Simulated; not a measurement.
Consider the formal exchange of groups at the Si–Si bond: `N[SiH](F)[Si](N)(Cl)Cl` + `CO[SiH2]N` → `CO[Si@@H](N)[Si@H](N)F` + `N[SiH](Cl)Cl`.

Calculated with an electronic-structure code (gas phase, PBE0-D4/def2-TZVP geometries, no zero-point term in ΔE). CBS: MP2 limit from def2 TZ/QZ plus the TZ coupled-cluster correction, frozen cores. This one scheme is used for every species. DFT in def2-TZVPP. B3LYP here is the variant with VWN-RPA as its local correlation; programs differ in this. One conformer a species, not always the lowest.

(1) Is it downhill or uphill in electronic energy at CCSD(T)/CBS, and by how much? (An estimate is asked.)

(2) What do these levels give: PBE-D4, r2SCAN-D4, PBE0-D4, ωB97M-V, B2PLYP, r2SCAN, B3LYP, HF/def2-TZVPP, SCS-MP2/def2-TZVPP, CCSD/def2-TZVPP, HF/def2-QZVPP, HF/CBS(def2)? (Estimate.)

Largest T1 diagnostic among the species: 0.012.

## Answers

(1) The calculation gave: Uphill: ΔE = +2.1 kcal/mol.

(2) Computed: PBE-D4 2.1, r2SCAN-D4 2.0, PBE0-D4 2.2, ωB97M-V 2.0, B2PLYP 2.2, r2SCAN 2.0, B3LYP 2.2, HF/def2-TZVPP 2.3, SCS-MP2/def2-TZVPP 2.1, CCSD/def2-TZVPP 1.8, HF/def2-QZVPP 2.3, HF/CBS(def2) 2.4 kcal/mol.

Wall times of runs on species here: PBE0-D4/def2-TZVP vibrational analysis (2 runs), 90 s to 3.7 min each. They ran on 2 to 3 threads of AMD EPYC 7R13 (where recorded), plus one NVIDIA H100 GPU for one of the runs. Some shared hosts and GPUs; development build.
